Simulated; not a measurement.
Question: The mean radii <r> (bohr) of the occupied orbitals of an atom or ion are listed with their occupations. Method: scalar-relativistic Kohn-Sham, r2SCAN, spin-polarised, spherical densities, finite nucleus; meta-GGA in the generalised Kohn-Sham scheme; Fermi nuclear charge, rms radius of each element as measured or else 0.836 A^(1/3) + 0.57 fm; computed with a radial shooting solver on a logarithmic mesh with Libxc functionals.

orbital  occ.      <r>
1s down     1  0.01016
1s up       1  0.01016
2s up       1  0.04261
2s down     1  0.04261
2p up       3  0.04255
2p down     3  0.04255
3s up       1   0.1110
3s down     1   0.1110
3p up       3   0.1201
3p down     3   0.1201
3d up       5   0.1108
3d down     5   0.1108
4s up       1   0.2370
4s down     1   0.2370
4p up       3   0.2644
4p down     3   0.2644
4d up       5   0.2731
4d down     5   0.2731
4f up       7   0.2601
4f down     7   0.2601
5s up       1   0.4715
5s down     1   0.4715
5p up       3   0.5425
5p down     3   0.5426
5d up       5   0.6139
5d down     5   0.6138
6s up       1   0.9795
6s down     1   0.9762
5f up       7   0.7521
5f down     7   0.7503
6p up       3    1.233
6p down     3    1.227
7s up       1    2.557
7s down     1    2.638
6d up       5    1.872
6d down     3    1.912

Name the element and its charge. Open shells, if any, are filled with parallel spins first.

Answer: Z = 110, darmstadtium, charge 0: Ds in [Rn] 5f14 6d8 7s2. The 1s radius gives Z: for a bare nucleus <r> = (2 gamma + 1)/(2Z) with gamma = sqrt(1 - (Z/c)^2), 0.009967 bohr for Z = 110, and screening makes it slightly larger (0.01016 here). The occupations add up to 110, and the charge is Z minus that.

Cost: the run behind this took 0.34 s on one thread (processor not recorded).
